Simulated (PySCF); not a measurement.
H3BeBrSi (SMILES [SiH3][Be][Br]), singlet, at a GFN2-xTB geometry (such geometries of metal compounds can be far from the true shape).

Input for PySCF:
```python
from pyscf import gto, scf, solvent

mol = gto.Mole()
mol.atom = '''
    Be   -0.38100190   -0.14880810    0.33347044
    Br    0.99863282    0.37938916   -0.95141573
    Si   -1.88891991   -0.71717847    1.80284448
    H    -2.70897278   -1.89146591    1.48312245
    H    -2.90306749    0.29953115    2.10715957
    H    -1.37122188   -1.05095480    3.13556393
'''
mol.basis = '6-31g'
mol.verbose = 4
mol.build()

mf = scf.RHF(mol)
mf = mf.PCM()
mf.with_solvent.method = 'COSMO'
mf.with_solvent.eps = 19.264
mf.kernel()
mf.analyze()
```

Task: What total energy does PySCF with HF/6-31G, COSMO(2-propanol) give?

Result: -2877.371954 Ha

Task: What nuclear repulsion energy does HF/6-31G, COSMO(2-propanol) give?

Result: 143.1618 Eh

Task: What dipole moment does HF/6-31G, COSMO(2-propanol) give?

Result: 0.50 D

Task: Predict the HOMO-LUMO gap from HF/6-31G, COSMO(2-propanol).

Result: 13.31 eV

Task: Estimate the HOMO energy that HF/6-31G, COSMO(2-propanol) returns for this input.

Result: -10.89 eV
